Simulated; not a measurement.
def2 core potentials replace the inner electrons of Sn.

B3LYP has the VWN-RPA correlation part, as in Gaussian. 

# adamantane-like cage (HSn)3(2,2,2-trifluoroethylSn)O6 (charge 0, multiplicity 1)

Method: B3LYP-D3(BJ)/def2-SVP.

```
Item                                            Result
-------------  ---------------------------------------
HOMO                                          -7.93 eV
dipole moment                                   1.72 D
LUMO                                          -2.23 eV
HOMO–LUMO gap                                  5.70 eV
total energy                             -1687.1346 Ha
cost           about 2.5 core-minutes (a rough figure)
```

```xyz
20

Sn     0.1761     0.4813     0.3758
Sn     0.2002    -1.9054    -2.0686
Sn    -2.1521     0.5920    -2.1248
Sn    -2.3128    -1.8601     0.2695
O      1.2124    -0.7347    -0.8087
O     -0.9572     1.5651    -0.8570
O     -1.1092    -0.6917     1.3493
O     -3.2479    -0.6023    -0.9636
O     -1.0838    -2.8964    -0.9096
O     -0.9379    -0.6435    -3.1115
H      1.1856    -2.9045    -3.0255
H     -3.0695     1.6092    -3.1304
H     -3.3600    -2.8246     1.1967
C      1.2845     1.7403     1.7248
C      2.6919     1.2613     1.9645
F      3.4306     1.3165     0.8444
F      3.3132     2.0102     2.8924
F      2.7086    -0.0123     2.4023
H      0.7293     1.7442     2.6726
H      1.2979     2.7559     1.3074
```
